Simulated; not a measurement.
`[SeH]C1CO1` + `CC=N` → `CC(=N)[SeH]` + `C1CO1`  (formal exchange of groups at the Se–C bond)

Calculated with an electronic-structure code (gas phase, PBE0-D4/def2-TZVP geometries, no zero-point term in ΔE). CCSD(T)/CBS is the MP2 limit (def2-TZVPP, def2-QZVPP) plus CCSD(T) − MP2 in def2-TZVPP, frozen cores. Functionals use def2-TZVPP. For Se outer-core shells are correlated without core-valence functions, which leaves a few kJ/mol of doubt a bond. Scalar relativity is left out up to krypton. One conformer a species, not always the lowest.

Is it downhill or uphill in electronic energy at CCSD(T)/CBS, and by how much? (Best estimate.)

Computed: Downhill: ΔE = -26.0 kJ/mol.

What do these levels give: LDA (SPW92), revPBE-D4, r2SCAN0-D4, BHLYP-D4, ωB97X-V, revPBE? (Best estimate.)

The program gave: LDA (SPW92) -32.8, revPBE-D4 -32.0, r2SCAN0-D4 -30.0, BHLYP-D4 -25.1, ωB97X-V -23.3, revPBE -28.6 kJ/mol.

What do rigid-rotor, harmonic-oscillator terms from PBE0-D4/def2-TZVP frequencies (298.15 K, 1 bar) make of the CCSD(T)/CBS value? (Best estimate.)

The program gave: ΔZPE = +1.4 kJ/mol, ΔH = -25.0 kJ/mol, ΔS = -10 J/(mol·K), ΔG = -21.9 kJ/mol.

Largest T1 diagnostic among the species: 0.012.

In def2-TZVPP, CCSD(T) changes the Hartree–Fock value by −5.9 kJ/mol (the triples alone add −2.0 kJ/mol) and MP2 changes it by −10.2 kJ/mol. From BLYP to BHLYP (50 % exact exchange), in def2-TZVPP and without D4, ΔE moves by +4.3 kJ/mol.

Wall-clock times of runs on species here (7 to 9 atoms): revPBE-D4/def2-TZVPP single point (4 runs), 0.8 to 1.4 s each; BHLYP-D4/def2-TZVPP single point (4 runs), 1.1 to 2.1 s each; MP2/def2-QZVPP single point (4 runs), 6.5 to 16 s each; PBE0-D4/def2-TZVP vibrational analysis (4 runs), 15 to 84 s each. They ran on 2 to 4 threads of AMD EPYC 9R45 or Arm Neoverse V2 (where recorded). Some hosts were shared, and the program was a development build.
